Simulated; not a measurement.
Computed with an electronic-structure code on PBE0-D4/def2-TZVP structures; ΔE is electronic, products minus reactants. CCSD(T)/CBS is the MP2 limit (def2-TZVPP, def2-QZVPP) plus CCSD(T) − MP2 in def2-TZVPP, frozen cores. Functionals use def2-TZVPP. B3LYP here is the variant with VWN-RPA as its local correlation; programs differ in this. One conformer a species, not always the lowest. Close contacts that the SMILES don't draw, and that count in the energies: O···B 1.68 Å in `BCO`.

`BCC(B)O` + silanol → `BC[SiH2]O` + `BCO`  (formal exchange of groups at a C–C bond)

```
             level  ΔE (kJ/mol)  difference from CCSD(T)/CBS
            PBE-D4        -71.3                        -10.5
         r2SCAN-D4        -69.1                         -8.3
           PBE0-D4        -66.3                         -5.5
          B3LYP-D4        -57.8                          3.0
           ωB97X-V        -59.5                          1.3
           ωB97M-V        -65.3                         -4.5
            B2PLYP        -61.4                         -0.6
               PBE        -72.2                        -11.4
            r2SCAN        -69.5                         -8.7
              PBE0        -67.1                         -6.3
             B3LYP        -59.1                          1.7
     HF/def2-TZVPP        -31.5                         29.3
    MP2/def2-TZVPP        -67.4                         -6.6
SCS-MP2/def2-TZVPP        -60.8                          0.0
   CCSD/def2-TZVPP        -57.7                          3.1
CCSD(T)/def2-TZVPP        -62.4                         -1.6
     HF/def2-QZVPP        -31.0                         29.8
    MP2/def2-QZVPP        -66.3                         -5.5
SCS-MP2/def2-QZVPP        -59.7                          1.1
      HF/CBS(def2)        -30.9                         29.9
     MP2/CBS(def2)        -65.7                         -4.9
    CCSD/CBS(def2)        -56.0                          4.8
       CCSD(T)/CBS        -60.8                            0
```

Largest T1 diagnostic among the species: 0.012.

In def2-TZVPP, CCSD(T) changes the Hartree–Fock value by −30.9 kJ/mol (the triples alone add −4.7 kJ/mol) and MP2 changes it by −35.9 kJ/mol. From PBE to PBE0 (25 % exact exchange), in def2-TZVPP and without D4, ΔE moves by +5.1 kJ/mol.

CCSD(T)/CBS has its own doubt, a few kJ/mol and more with outer-core shells, so smaller differences from it don't rank the levels.

Wall times of runs on species here (6 to 13 atoms): PBE-D4/def2-TZVPP single point (4 runs), 1.1 to 2.8 s each; B3LYP-D4/def2-TZVPP single point (4 runs), 1.2 to 4.6 s each; wB97X-V/def2-TZVPP single point (4 runs), 3 to 7.5 s each; wB97M-V/def2-TZVPP single point (4 runs), 3.9 to 11 s each; PBE0-D4/def2-TZVP relaxation (4 runs), 6 to 81 s each; CCSD(T)/def2-TZVPP single point (4 runs), 5.5 s to 4.8 min each. They ran on 2 to 4 threads of AMD EPYC 7B13 or Arm Neoverse V2 (where recorded). Some hosts were shared, so the times are rough. The program was a development build.
